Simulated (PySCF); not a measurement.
**Finite-field polarisability of O⁺ (oxygen, charge +1)**

[He] 2s2 2p3, high-spin 4S determinant. Calculation: PySCF 2.14, in aug-cc-pVDZ; no relativity, point nucleus. Frozen: 1s2. Energy changes in a uniform field (μhartree):

```
axis  F (au)        HF       MP2      CCSD   CCSD(T)
   x  0.0087   -99.871   -97.218   -96.712   -96.865
   x  0.0174  -399.496  -388.901  -386.882  -387.495
```

Q: Derive α along x at CCSD(T) from the two fields.

A: With ΔE = −αF²/2 − γF⁴/24, α = −(16 ΔE(F) − ΔE(2F))/(6F²) = 2.559 bohr³.

Q: And the mean polarisability at each level?

A: HF 2.639, MP2 2.569, CCSD 2.555, CCSD(T) 2.559 bohr³.

A double-zeta set is small for polarisabilities.
